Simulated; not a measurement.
Calculated with an electronic-structure code (gas phase, PBE0-D4/def2-TZVP geometries, no zero-point term in ΔE). CBS: MP2 limit from def2 TZ/QZ plus the TZ coupled-cluster correction, frozen cores. This one scheme is used for every species. DFT in def2-TZVPP. HSE06 is defined as in plane-wave codes. Elements past krypton have def2 core potentials. For W outer-core shells are correlated without core-valence functions, which leaves a few kJ/mol of doubt a bond. Each species was taken in one conformer, which may not be the lowest.

Consider the formal exchange of groups at a W–N bond: `[NH2][W]([NH2])(=[O])=[O]` + CH₄ → `[CH3][W]([NH2])(=[O])=[O]` + NH₃.

`[NH2][W]([NH2])(=[O])=[O]`:

Z-matrix (Å, degrees):
```
W
N 1 1.946
O 1 1.711 2 107.8
N 1 1.946 2 111.8 3 118.4
O 1 1.711 2 107.8 3 -123.2
H 2 1.008 1 123.8 3 -23.4
H 2 1.008 1 123.8 3 146.7
H 4 1.008 1 123.8 2 95.0
H 4 1.008 1 123.8 2 -95.0
```

CH₄:

```xyz
5

C     0.000    0.000    0.000
H     0.406   -0.624    0.796
H     0.796    0.266   -0.694
H    -0.425    0.906    0.430
H    -0.777   -0.549   -0.531
```

`[CH3][W]([NH2])(=[O])=[O]`:

```xyz
10

C    -0.865   -0.339   -1.261
W     0.667   -0.376    0.199
N     0.289    1.006    1.504
O     0.611   -1.940    0.883
O     2.119   -0.080   -0.651
H    -0.677   -1.108   -2.015
H    -1.836   -0.535   -0.799
H    -0.894    0.635   -1.758
H     0.734    1.913    1.500
H    -0.148    0.826    2.397
```

NH₃:

Z-matrix (Å, degrees):
```
N
H 1 1.013
H 1 1.013 2 107.1
H 1 1.013 2 107.1 3 -114.5
```

```tsv
species	HSE06-D4 energy (Eh)
`[NH2][W]([NH2])(=[O])=[O]`	-329.45608
CH₄	-40.47297
`[CH3][W]([NH2])(=[O])=[O]`	-313.38712
NH₃	-56.51284
```

Q: Work out ΔE.

A: ΔE = (-313.38712) + (-56.51284) − (-329.45608) − (-40.47297) = 0.02909 Eh = +18.3 kcal/mol. CCSD(T)/CBS gives +17.5 kcal/mol.

Largest T1 diagnostic among the species: 0.022, so the coupled-cluster value is less sure than usual.

Leaving LDA and LC-ωPBE aside and taking each functional with its dispersion term where it has one, the values, not all of them listed here, spread over 1.6 kcal/mol, from HSE06-D4 to CAM-B3LYP-D4. LDA lies +0.8 kcal/mol from PBE without D4. At CCSD(T), def2-SVP lies +2.2 kcal/mol from the extrapolated value and def2-TZVPP +0.0 kcal/mol. In def2-TZVPP, CCSD(T) changes the Hartree–Fock value by −2.3 kcal/mol (the triples alone add +0.0 kcal/mol) and MP2 changes it by −1.8 kcal/mol.

Wall-clock times of runs on species here (4 to 10 atoms): PBE0-D4/def2-TZVPP single point (4 runs), 0.25 to 2.7 s each; CAM-B3LYP-D4/def2-TZVPP single point (4 runs), 0.35 to 2.9 s each; B3LYP-D4/def2-TZVPP single point (4 runs), 0.4 to 4.2 s each; CCSD(T)/def2-SVP single point (4 runs), 0.2 to 10 s each; CCSD(T)/def2-TZVPP single point (4 runs), 0.55 s to 4 min each; PBE0-D4/def2-TZVP vibrational analysis (4 runs), 1.7 s to 1.9 min each. They ran on 2 to 4 threads of various AMD EPYC, Arm Neoverse and Intel Xeon processors (where recorded). Some hosts were shared, and the program was a development build.
